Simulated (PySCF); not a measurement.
Geometry:
```tsv
atom	x (Å)	y (Å)	z (Å)
B1	0.507	-0.011	0.377
C2	0.461	-0.032	1.997
H3	-0.570	-0.009	2.392
H4	0.998	0.830	2.430
H5	0.950	-0.934	2.406
C6	2.010	-0.014	-0.228
H7	2.023	-0.011	-1.332
H8	2.584	-0.897	0.106
H9	2.584	0.868	0.109
N10	-0.292	1.240	-0.171
C11	-1.349	1.219	-0.946
C12	-1.940	0.035	-1.394
C13	-1.369	-1.171	-0.981
N14	-0.314	-1.231	-0.205
H15	0.052	2.156	0.093
H16	-1.781	2.181	-1.247
H17	-2.818	0.051	-2.035
H18	-1.815	-2.118	-1.312
H19	0.017	-2.161	0.027
```

PySCF calculation with shieldings: GIAO KT2/pcSseg-1 and PBE0-D3(BJ)/def2-SVP geometry; a single conformation, fast rotation and ring inversion assumed for equivalent nuclei, gas phase, non-relativistic Hamiltonian.

Shifts are taken against calculated references (same method and geometry level): 13C (183.22 ppm) and 1H (31.18 ppm) vs TMS; 11B (99.90 ppm) vs BF3·OEt2; NH3 for 15N (264.30 ppm).

```csv
atoms,nucleus,count,δ (ppm)
H15/H19,1H,2,?
C2/C6,13C,2,14.1
C11/C13,13C,2,145.8
C12,13C,1,84.7
N10/N14,15N,2,?
H17,1H,1,?
H16/H18,1H,2,6.26
H3/H4/H5/H7/H8/H9,1H,6,-0.10
B1,11B,1,-6.0
```

Problem. Estimate the values marked ?.

Solution. 
- H15/H19: 4.43 ppm, hydrogen on a nitrogen bonded to C, B
- H17: 3.90 ppm, hydrogen on a carbon bonded to 2 C
- N10/N14: 172.6 ppm, nitrogen bonded to C, B, H

Exchangeable OH/NH protons stand at their gas-phase positions; hydrogen bonding in a real sample shifts them, mostly to higher δ. A carbon bonded to boron is broadened by the quadrupolar boron nucleus and is often missing from a measured spectrum. Shifts are as computed. Against solution values, carbons near 30 ppm lie about +2 ppm off and those near 130 ppm about -5 ppm. Of 1211 compounds with measured shifts, 218 miss one by over three times the rms of a fit or turn the order of signals round; such compounds aren't used in these exercises. Experimental scales use liquid or dissolved standards, which lie at an offset from isolated NH3 (liquid NH3: subtract about 20 ppm). Unscaled 15N shifts of sp2 nitrogen come out 20 to 40 ppm too high even then.

Time and hardware: the KT2/pcSseg-1 NMR shielding run behind this (19 atoms in its input) took 36 s (wall time) on one thread of Arm Neoverse V2, with a peak memory of 0.98 GiB. The host was shared, so the time is rough.
